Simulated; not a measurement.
`BN=CC` + `N[SiH2][SiH3]` → `BN[SiH2][SiH3]` + `CC=N`  (ligand exchange at a B–N bond)

Calculated with an electronic-structure code (gas phase, PBE0-D4/def2-TZVP geometries, no zero-point term in ΔE). CCSD(T)/CBS adds triple-zeta CCSD(T) − MP2 to the extrapolated MP2 energy (def2 sets, frozen cores). This one scheme is used for every species. Functionals use def2-TZVPP. HSE06 is defined as in plane-wave codes. One conformer a species, not always the lowest.

(1) Is it downhill or uphill in electronic energy at CCSD(T)/CBS, and by how much? (An estimate is asked.)

(2) What do these levels give: revPBE-D4, BHLYP-D4, PBE, revPBE, r2SCAN0, HSE06, HF/def2-SVP, CCSD(T)/def2-SVP, HF/def2-TZVPP, MP2/def2-QZVPP, SCS-MP2/def2-QZVPP, MP2/CBS(def2)? (Best estimate.)

Largest T1 diagnostic among the species: 0.015.

Answers

(1) Computed: Downhill: ΔE = -22.0 kJ/mol.

(2) The calculation gave: revPBE-D4 -7.2, BHLYP-D4 -18.3, PBE -2.5, revPBE -4.4, r2SCAN0 -12.1, HSE06 -9.4, HF/def2-SVP -28.2, CCSD(T)/def2-SVP -24.5, HF/def2-TZVPP -30.2, MP2/def2-QZVPP -21.0, SCS-MP2/def2-QZVPP -24.0, MP2/CBS(def2) -19.9 kJ/mol.

Leaving LDA and LC-ωPBE aside and taking each functional with its dispersion term where it has one, the values, not all of them listed here, spread over 16.3 kJ/mol, from ωB97X-V to PBE-D4. LDA lies +8.7 kJ/mol from PBE without D4. From r2SCAN to r2SCAN0 (25 % exact exchange), in def2-TZVPP and without D4, ΔE moves by −5.1 kJ/mol. In def2-TZVPP, CCSD(T) changes the Hartree–Fock value by +5.4 kJ/mol (the triples alone add +1.0 kJ/mol) and MP2 changes it by +7.5 kJ/mol.

Wall times of runs on species here (8 to 12 atoms): revPBE-D4/def2-TZVPP single point (4 runs), 0.85 to 4.3 s each; BHLYP-D4/def2-TZVPP single point (4 runs), 1.1 to 7 s each; MP2/def2-QZVPP single point (3 runs), 6.5 to 17 s each; PBE0-D4/def2-TZVP vibrational analysis (3 runs), 29 s to 2 min each. They ran on 2 to 4 threads of Arm Neoverse V2 (where recorded). Some hosts were shared with other jobs. The program was a development build.
